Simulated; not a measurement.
Isolated molecules relaxed with PBE0-D4/def2-TZVP; ΔE leaves out vibrations. CCSD(T)/CBS adds triple-zeta CCSD(T) − MP2 to the extrapolated MP2 energy (def2 sets, frozen cores). Each species was taken in one conformer, which may not be the lowest. Close contacts that the SMILES don't draw, and that count in the energies: H···Al 2.01 Å in `[AlH2][SiH2][SiH2][SiH3]`.

Reaction (redistribution): `[AlH2][SiH2][SiH2][SiH3]` + `BOC[SiH3]` → `B[SiH2][SiH2][SiH3]` + `[AlH2][O]C[SiH3]`

`[AlH2][SiH2][SiH2][SiH3]`:

Z-matrix (Å, degrees):
```
Si
Si 1 2.337
Al 1 2.466 2 96.3
H 1 1.490 2 111.5 3 123.0
H 1 1.491 2 107.2 3 -118.5
Si 2 2.336 1 95.5 3 35.5
H 2 1.489 1 111.5 3 -74.9
H 2 1.488 1 120.7 3 154.7
H 3 1.590 1 116.2 2 69.8
H 3 1.588 1 121.4 2 -122.2
H 6 1.485 2 112.9 1 69.8
H 6 1.486 2 120.6 1 -157.5
H 6 1.531 2 104.8 1 -42.2
```

`BOC[SiH3]`:

Cartesian coordinates in Å:
```
B -0.891 -1.858 -0.350
O -0.306 -1.021 0.519
C 0.731 -0.125 0.132
Si 0.140 1.667 0.281
H -1.764 -2.555 0.077
H -0.531 -1.885 -1.498
H 1.586 -0.293 0.793
H 1.058 -0.336 -0.894
H -1.012 1.884 -0.632
H -0.271 1.957 1.678
H 1.260 2.566 -0.106
```

`B[SiH2][SiH2][SiH3]`:

```xyz
13

B     0.445    2.037   -0.892
Si   -0.831    0.606   -1.419
Si   -1.020   -0.645    0.570
Si    1.088   -1.400    1.241
H     1.625    1.857   -0.957
H     0.060    3.057   -0.401
H    -0.319   -0.326   -2.463
H    -2.189    1.077   -1.809
H    -1.605    0.205    1.644
H    -1.933   -1.801    0.343
H     1.960   -0.228    1.527
H     1.713   -2.197    0.152
H     1.005   -2.243    2.464
```

`[AlH2][O]C[SiH3]`:

Cartesian coordinates in Å:
```
Al 1.071 -0.939 1.859
O -0.231 -0.288 0.999
C -0.361 0.791 0.105
Si -0.705 0.140 -1.637
H 2.480 -0.223 1.747
H 0.760 -2.223 2.719
H -1.189 1.434 0.428
H 0.536 1.427 0.088
H -0.825 1.271 -2.599
H 0.425 -0.736 -2.055
H -1.960 -0.655 -1.654
```

```csv
level,ΔE (kJ/mol)
MP2/def2-SVP,52.8
CCSD(T)/def2-SVP,56.7
```

(1) What does CCSD(T)/CBS give? (An estimate is asked.)

Largest T1 diagnostic among the species: 0.014.

## Answers

(1) Computed: +47.5 kJ/mol. The listed levels differ from it by 5.3, 9.2 kJ/mol.

The D4 term adds +5.5 kJ/mol with B3LYP and +2.7 kJ/mol with PBE0; it sums over pairs of atoms, weighted by their polarisabilities, and B3LYP, whose exchange is more repulsive, gets the larger term. At CCSD(T), def2-SVP lies +9.2 kJ/mol from the extrapolated value and def2-TZVPP +0.6 kJ/mol. In def2-TZVPP, CCSD(T) changes the Hartree–Fock value by +27.5 kJ/mol (the triples alone add +5.4 kJ/mol) and MP2 changes it by +23.9 kJ/mol.

B3LYP here is the variant with VWN-RPA as its local correlation; programs differ in this.

CCSD(T)/CBS has its own doubt, a few kJ/mol and more with outer-core shells, so smaller differences from it don't rank the levels.

Wall-clock times of runs on species here (11 to 13 atoms): CCSD(T)/def2-SVP single point (4 runs), 3.6 to 4.6 s each; PBE0-D4/def2-TZVPP single point (4 runs), 3.6 to 5.5 s each; PBE0-D4/def2-TZVP relaxation (4 runs), 22 to 51 s each; PBE0-D4/def2-TZVP vibrational analysis (4 runs), 2.8 to 4 min each; CCSD(T)/def2-TZVPP single point (4 runs), 2.2 to 9.1 min each. They ran on 2 to 4 threads of Arm Neoverse V1 (where recorded). Some hosts were shared with other jobs. The program was a development build.
